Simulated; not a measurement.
Cost and result up the ladder for Ga(S2COMe)3 (C₆H₉GaO₃S₆) (25 atoms). Charge 0, multiplicity 1. Geometry: r2SCAN-D4/def2-SVP.

Cartesian coordinates in Å:
```
Ga -0.148 0.196 0.578
S -1.175 2.372 0.844
C -0.120 2.797 -0.430
O -0.169 4.053 -0.837
C 0.696 4.481 -1.892
S 0.928 1.641 -1.122
H 0.474 5.543 -2.045
H 1.749 4.342 -1.602
H 0.493 3.905 -2.808
S -1.713 -1.063 1.929
C -2.485 -1.319 0.428
O -3.595 -2.036 0.454
C -4.302 -2.276 -0.765
S -1.836 -0.674 -1.013
H -5.176 -2.877 -0.487
H -4.614 -1.323 -1.219
H -3.663 -2.825 -1.474
S 1.586 0.455 2.246
C 2.214 -0.953 1.514
O 3.335 -1.431 2.027
C 3.912 -2.613 1.468
S 1.419 -1.682 0.191
H 4.818 -2.805 2.055
H 3.210 -3.456 1.551
H 4.163 -2.451 0.409
```

The program on 2 threads of AMD EPYC 7R13 on a shared host and a share (18 GiB) of an NVIDIA H100 80GB HBM3. Times are rough, and most runs start from the orbitals of an earlier one. PBE0-D4/def2-TZVP serves as the yardstick here, not as an exact answer. Differences are given only for rows in sets of like size (and for xTB, whose basis is part of the method), since another set adds its own error. Binding counts from free atoms at the same level (Ga doublet, S triplet, C triplet, O triplet, H doublet; other spins of the atoms weren't run), without zero-point energy or a counterpoise term.

LC-ωPBE has ω = 0.4 bohr⁻¹. B3LYP takes the VWN-RPA correlation. Correlated methods freeze 48 core orbitals; core or outer-core shells of Ga are correlated, in sets that lack core-valence functions. The rows differ in basis, and correlated rows in double-zeta sets carry the largest basis error. Single mean-field runs in def2-TZVP are fitted with def2-universal-jkfit.

Correlated methods converge slowly with the basis, most of all in double-zeta sets.

```tsv
level	functions	wall time
PBE0-D4/def2-TZVP	603	4.3 s
PBE-D4/def2-SVP	311	4.6 s
revPBE-D4/def2-TZVP	603	4.7 s
PBE-D4/def2-TZVP (with forces)	603	5.5 s
r2SCAN-D4/def2-TZVP	603	5.5 s
PBE0-D4/def2-SVP	311	5.5 s
MP2/def2-TZVP	603	5.5 s
LC-ωPBE/def2-TZVP	603	6 s
B3LYP-D4/def2-TZVP (with forces)	603	8 s
CCSD(T)/def2-SVP	311	36 s
```

Task: Estimate what each level gives for the binding energy per atom (eV).

Result: 
```tsv
level	binding energy per atom (eV)	difference from PBE0-D4/def2-TZVP (eV)
PBE0-D4/def2-TZVP	4.09	0.00
PBE-D4/def2-SVP	4.27	–
revPBE-D4/def2-TZVP	4.10	0.01
PBE-D4/def2-TZVP (with forces)	4.23	0.13
r2SCAN-D4/def2-TZVP	4.09	0.00
PBE0-D4/def2-SVP	4.13	–
MP2/def2-TZVP	4.03	-0.07
LC-ωPBE/def2-TZVP	3.99	-0.10
B3LYP-D4/def2-TZVP (with forces)	4.02	-0.07
CCSD(T)/def2-SVP	3.78	–
```
